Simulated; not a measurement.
One start relaxed at several levels (unnamed code in def2-TZVP with def2 ECPs; no orbitals frozen; PBE restricted, r2SCAN restricted, B3LYP (VWN5) restricted, PBE0 restricted, CCSD(T) restricted): IrH, multiplicity 1.

```xyz
2

Ir    -0.0229     0.0585    -0.8308
H      0.0229    -0.0585     0.8308
```
Charge 0, spin multiplicity 1.

CCSD(T) started from a stationary point reached with PBE0/def2-TZVP with def2 ECPs. Bonds are judged by distance (1.2 times the sum of covalent radii, 1.32 for bridging hydrogen, 1.5 where pieces are held stiffly; atoms across a flat four-ring of two O, N, S or halogen bridges, and doubly bridged s-block atoms, are not joined).

```json
[
 {"level": "PBE", "first stationary point": "minimum", "lowering from it (kcal/mol)": "0.0", "final structure": "same bonds", "point group": "C∞v", "Ir–H bonds (Å)": "1.541", "lowest mode (cm⁻¹)": "2349", "rough cost (core-s, shared machine)": "10"},
 {"level": "r2SCAN", "first stationary point": "minimum", "lowering from it (kcal/mol)": "0.0", "final structure": "same bonds", "point group": "C∞v", "Ir–H bonds (Å)": "1.529", "lowest mode (cm⁻¹)": "2426", "rough cost (core-s, shared machine)": "20"},
 {"level": "B3LYP (VWN5)", "first stationary point": "minimum", "lowering from it (kcal/mol)": "0.0", "final structure": "same bonds", "point group": "C∞v", "Ir–H bonds (Å)": "1.570", "lowest mode (cm⁻¹)": "2277", "rough cost (core-s, shared machine)": "10"},
 {"level": "PBE0", "first stationary point": "minimum", "lowering from it (kcal/mol)": "0.0", "final structure": "same bonds", "point group": "C∞v", "Ir–H bonds (Å)": "1.558", "lowest mode (cm⁻¹)": "2336", "rough cost (core-s, shared machine)": "10"},
 {"level": "CCSD(T)", "first stationary point": "minimum", "lowering from it (kcal/mol)": "0.0", "final structure": "same bonds", "point group": "C∞v", "Ir–H bonds (Å)": "1.540", "lowest mode (cm⁻¹)": "2376", "rough cost (core-s, shared machine)": "40 (from a pre-relaxed start)"}
]
```

A triplet lies lower and the symmetry allows degenerate orbitals, so this restricted singlet may rest on one determinant of a state that needs two. Spin–orbit coupling is left out, which matters for heavy atoms.
PBE: At this level the state lies 31.2 kcal/mol above the end found at multiplicity 3.
r2SCAN: At this level the state lies 38.1 kcal/mol above the end found at multiplicity 3.
B3LYP (VWN5): At this level the state lies 30.7 kcal/mol above the end found at multiplicity 3.
PBE0: At this level the state lies 33.1 kcal/mol above the end found at multiplicity 3.
CCSD(T): At this level the state lies 20.3 kcal/mol above the end found at multiplicity 3.
CCSD(T): The log notes that the restricted HF determinant, a minimum among restricted ones, is lowered by spin polarisation, as is common in HF with low-lying triplets, stretched bonds or diradicals.
CCSD(T): Frozen orbitals beyond the core potentials: 0.
